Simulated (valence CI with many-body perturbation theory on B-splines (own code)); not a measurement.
E1 transitions of Ac82+

Calculated by valence CI with perturbative core correlation (CI+MBPT): five valence electrons over a frozen Dirac-Fock core [He], a basis of 9 s, 9 p, 8 d, 6 f, 3 g, 1 h functions for each j, with the one-electron correlation potential Σ1, the two-electron term Σ2, the three-electron term Σ3, Breit, model QED; selected CI, second order for the rest (own B-spline code, finite nucleus).

No measured spectrum was set against this ion. As an estimate, large intervals hold to a few tenths of a per cent, small ones and those within an open d or f shell to about a per cent. Among the levels kept, up to 1200 cm⁻¹ of a level comes from second order outside the variational space, and about a tenth of that is noise between levels of different J, which matters for small intervals.

Lines 151 to 200 of 255 in falling wavelength, among levels below 1324.1 Ry, chosen from the strongest by gf and those to the six lowest levels. Wavelengths and rates use the calculated energies. Electric multipoles are in the length gauge, E1 and E2 with the static RPA response of the core. Weak lines are less certain than strong ones. Lines between different terms over intervals too small for the method are left out, as are lines whose strength nearly cancels. The highest levels of a list are the least certain.

Levels are named by their leading jj configuration (3d3/2^4 stands for four electrons in 3d with j = 3/2), which in mixed levels can hold well under half, so a name can repeat and another be missing. Letters in brackets count levels of one name in rising energy.

```csv
λ vac (nm),Upper,Lower,A (s⁻¹),S (a.u.) with core polarisation,S without
0.09369,(2s^2 2p1/2 2p3/2 3p3/2) J=3/2 [a],(2s 2p1/2^2 2p3/2^2) J=1/2,9.48e+10,1.54e-07,1.54e-07
0.09355,(2s 2p1/2^2 2p3/2 3p1/2) J=5/2,(2s^2 2p1/2 2p3/2^2) J=5/2,1.86e+11,4.51e-07,4.50e-07
0.09354,(2s 2p1/2^2 2p3/2 3p1/2) J=3/2 [a],(2s^2 2p1/2 2p3/2^2) J=5/2,5.78e+10,9.34e-08,9.32e-08
0.09345,(2s^2 2p1/2 2p3/2 3p3/2) J=3/2 [b],(2s 2p1/2^2 2p3/2^2) J=1/2,1.46e+11,2.36e-07,2.36e-07
0.09339,(2s 2p1/2^2 2p3/2 3p1/2) J=5/2,(2s^2 2p1/2 2p3/2^2) J=3/2,2.78e+10,6.70e-08,6.68e-08
0.09339,(2s 2p1/2^2 2p3/2 3p1/2) J=3/2 [a],(2s^2 2p1/2 2p3/2^2) J=3/2,1.21e+12,1.95e-06,1.95e-06
0.09326,(2s 2p1/2^2 2p3/2 3p1/2) J=1/2,(2s^2 2p1/2 2p3/2^2) J=1/2,1.07e+11,8.56e-08,8.56e-08
0.09326,(2s 2p1/2^2 2p3/2 3p1/2) J=3/2 [b],(2s^2 2p1/2 2p3/2^2) J=1/2,2.95e+11,4.72e-07,4.71e-07
0.09317,(2s^2 2p1/2 2p3/2 3p3/2) J=1/2 [b],(2s 2p1/2^2 2p3/2^2) J=1/2,2.48e+11,1.98e-07,1.98e-07
0.09278,(2s^2 2p1/2 2p3/2 3p3/2) J=5/2 [a],(2s 2p1/2^2 2p3/2^2) J=5/2,6.57e+11,1.55e-06,1.55e-06
0.09275,(2s 2p1/2^2 2p3/2 3p1/2) J=3/2 [b],(2s^2 2p1/2 2p3/2^2) J=5/2,5.48e+11,8.63e-07,8.63e-07
0.09272,(2s^2 2p1/2 2p3/2 3p3/2) J=3/2 [a],(2s 2p1/2^2 2p3/2^2) J=5/2,2.91e+11,4.58e-07,4.58e-07
0.09268,(2s^2 2p1/2 2p3/2 3p3/2) J=7/2,(2s 2p1/2^2 2p3/2^2) J=5/2,3.94e+10,1.24e-07,1.24e-07
0.09260,(2s 2p1/2^2 2p3/2 3p1/2) J=1/2,(2s^2 2p1/2 2p3/2^2) J=3/2,2.00e+11,1.57e-07,1.57e-07
0.09260,(2s 2p1/2^2 2p3/2 3p1/2) J=3/2 [b],(2s^2 2p1/2 2p3/2^2) J=3/2,4.14e+11,6.49e-07,6.49e-07
0.09248,(2s^2 2p1/2 2p3/2 3p3/2) J=3/2 [b],(2s 2p1/2^2 2p3/2^2) J=5/2,8.93e+10,1.39e-07,1.39e-07
0.09242,(2s^2 2p1/2 2p3/2 3p3/2) J=5/2 [b],(2s 2p1/2^2 2p3/2^2) J=5/2,1.44e+11,3.37e-07,3.37e-07
0.08996,(2s 2p1/2^2 2p3/2 3d3/2) J=3/2 [a],(2s 2p1/2^2 2p3/2^2) J=1/2,2.07e+14,2.97e-04,2.97e-04
0.08991,(2s 2p1/2^2 2p3/2 3d3/2) J=1/2 [a],(2s 2p1/2^2 2p3/2^2) J=1/2,1.19e+14,8.57e-05,8.57e-05
0.08939,(2s^2 2p1/2 2p3/2 3d3/2) J=3/2 [a],(2s^2 2p1/2 2p3/2^2) J=1/2,1.25e+14,1.76e-04,1.76e-04
0.08933,(2s^2 2p1/2 2p3/2 3d3/2) J=1/2 [a],(2s^2 2p1/2 2p3/2^2) J=1/2,1.82e+14,1.28e-04,1.28e-04
0.08927,(2s 2p1/2^2 2p3/2 3d3/2) J=3/2 [b],(2s 2p1/2^2 2p3/2^2) J=3/2,2.59e+14,3.64e-04,3.64e-04
0.08926,(2s 2p1/2^2 2p3/2 3d3/2) J=3/2 [b],(2s 2p1/2^2 2p3/2^2) J=1/2,6.77e+13,9.51e-05,9.51e-05
0.08925,(2s 2p1/2^2 2p3/2 3d3/2) J=5/2 [b],(2s 2p1/2^2 2p3/2^2) J=3/2,8.57e+13,1.80e-04,1.80e-04
0.08916,(2s 2p1/2^2 2p3/2 3d3/2) J=1/2 [b],(2s 2p1/2^2 2p3/2^2) J=3/2,3.09e+14,2.16e-04,2.17e-04
0.08915,(2s 2p1/2^2 2p3/2 3d3/2) J=1/2 [b],(2s 2p1/2^2 2p3/2^2) J=1/2,2.86e+14,2.00e-04,2.00e-04
0.08913,(2s^2 2p1/2 2p3/2 3d3/2) J=3/2 [b],(2s^2 2p1/2 2p3/2^2) J=1/2,2.01e+14,2.81e-04,2.81e-04
0.08911,(2s 2p1/2^2 2p3/2 3d3/2) J=5/2 [a],(2s 2p1/2^2 2p3/2^2) J=5/2,2.93e+14,6.13e-04,6.13e-04
0.08906,(2s 2p1/2^2 2p3/2 3d3/2) J=3/2 [a],(2s 2p1/2^2 2p3/2^2) J=5/2,5.09e+14,7.10e-04,7.10e-04
0.08905,(2s 2p1/2^2 2p3/2 3d3/2) J=7/2,(2s 2p1/2^2 2p3/2^2) J=5/2,1.01e+14,2.83e-04,2.83e-04
0.08905,(2s^2 2p1/2 2p3/2 3d3/2) J=1/2 [b],(2s^2 2p1/2 2p3/2^2) J=1/2,1.38e+14,9.62e-05,9.62e-05
0.08899,(2s^2 2p1/2^2 3d3/2) J=3/2,(2s^2 2p1/2^2 2p3/2) J=3/2,5.52e+14,7.69e-04,7.69e-04
0.08892,(2s^2 2p1/2 2p3/2 3d3/2) J=5/2 [a],(2s^2 2p1/2 2p3/2^2) J=5/2,3.00e+14,6.24e-04,6.24e-04
0.08892,(2s^2 2p1/2 2p3/2 3d3/2) J=3/2 [a],(2s^2 2p1/2 2p3/2^2) J=5/2,9.26e+13,1.29e-04,1.29e-04
0.08882,(2s^2 2p1/2 2p3/2 3d3/2) J=7/2,(2s^2 2p1/2 2p3/2^2) J=5/2,1.21e+14,3.34e-04,3.34e-04
0.08879,(2s^2 2p1/2 2p3/2 3d3/2) J=5/2 [a],(2s^2 2p1/2 2p3/2^2) J=3/2,1.19e+12,2.47e-06,2.47e-06
0.08878,(2s^2 2p1/2 2p3/2 3d3/2) J=3/2 [a],(2s^2 2p1/2 2p3/2^2) J=3/2,3.56e+14,4.91e-04,4.91e-04
0.08872,(2s^2 2p1/2 2p3/2 3d3/2) J=1/2 [a],(2s^2 2p1/2 2p3/2^2) J=3/2,3.34e+14,2.30e-04,2.30e-04
0.08870,(2s^2 2p1/2 2p3/2 3d3/2) J=5/2 [b],(2s^2 2p1/2 2p3/2^2) J=5/2,4.51e+13,9.33e-05,9.33e-05
0.08867,(2s^2 2p1/2 2p3/2 3d3/2) J=3/2 [b],(2s^2 2p1/2 2p3/2^2) J=5/2,4.71e+14,6.48e-04,6.48e-04
0.08857,(2s^2 2p1/2 2p3/2 3d3/2) J=5/2 [b],(2s^2 2p1/2 2p3/2^2) J=3/2,1.27e+14,2.61e-04,2.61e-04
0.08853,(2s^2 2p1/2 2p3/2 3d3/2) J=3/2 [b],(2s^2 2p1/2 2p3/2^2) J=3/2,2.25e+13,3.08e-05,3.08e-05
0.08844,(2s^2 2p1/2 2p3/2 3d3/2) J=1/2 [b],(2s^2 2p1/2 2p3/2^2) J=3/2,2.70e+14,1.85e-04,1.85e-04
0.08838,(2s 2p1/2^2 2p3/2 3d3/2) J=3/2 [b],(2s 2p1/2^2 2p3/2^2) J=5/2,1.02e+14,1.39e-04,1.39e-04
0.08837,(2s 2p1/2^2 2p3/2 3d5/2) J=5/2,(2s 2p1/2^2 2p3/2^2) J=3/2,3.85e+14,7.87e-04,7.87e-04
0.08835,(2s 2p1/2^2 2p3/2 3d3/2) J=5/2 [b],(2s 2p1/2^2 2p3/2^2) J=5/2,9.87e+13,2.02e-04,2.02e-04
0.08826,(2s 2p1/2^2 2p3/2 3d5/2) J=3/2,(2s 2p1/2^2 2p3/2^2) J=3/2,1.24e+15,1.68e-03,1.68e-03
0.08825,(2s 2p1/2^2 2p3/2 3d5/2) J=3/2,(2s 2p1/2^2 2p3/2^2) J=1/2,1.12e+15,1.52e-03,1.52e-03
0.08781,(2s^2 2p1/2 2p3/2 3d5/2) J=3/2 [a],(2s^2 2p1/2 2p3/2^2) J=1/2,9.44e+13,1.26e-04,1.26e-04
0.08756,(2s^2 2p1/2 2p3/2 3d5/2) J=3/2 [b],(2s^2 2p1/2 2p3/2^2) J=1/2,2.89e+15,3.84e-03,3.84e-03
```

Run time: the run behind this took 91 s (wall time) on one thread of AMD EPYC 9R45 (Zen 5). The host was shared, so the time is rough.
